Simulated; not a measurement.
O, configuration [He] 2s2 2p4 (the NIST ground configuration).

Calculated with a radial shooting solver on a logarithmic mesh with Libxc functionals: non-relativistic Kohn-Sham, PBEsol, spin-polarised, spherical densities, point nucleus; open shells are filled with parallel spins first.

Energy parts (eV):
| part | energy |
|---|---|
| total | -2034.029 |
| kinetic | 2027.626 |
| electron-nucleus | -4833.622 |
| Hartree | 991.621 |
| exchange-correlation | -219.653 |

Orbitals (lengths in bohr, moments of r in powers of bohr; r(max) is where P^2 peaks):
| orbital | occ. | eigenvalue (eV) | <1/r> | r(max) |
|---|---|---|---|---|
| 1s up | 1 | -512.4824 | 7.601 | 0.1297 |
| 1s down | 1 | -511.1930 | 7.614 | 0.1295 |
| 2s up | 1 | -25.0057 | 1.290 | 0.8698 |
| 2s down | 1 | -21.7786 | 1.256 | 0.8811 |
| 2p up | 3 | -10.1875 | 1.126 | 0.8097 |
| 2p down | 1 | -7.1062 | 1.064 | 0.8374 |

The highest occupied level is 2p down at -7.106 eV. Virial ratio -V/T = 2.00316. The electron density at the nucleus is 311.1 e/bohr^3.

Time and hardware: the calculation behind this needed 0.11 s on one thread (processor not recorded).
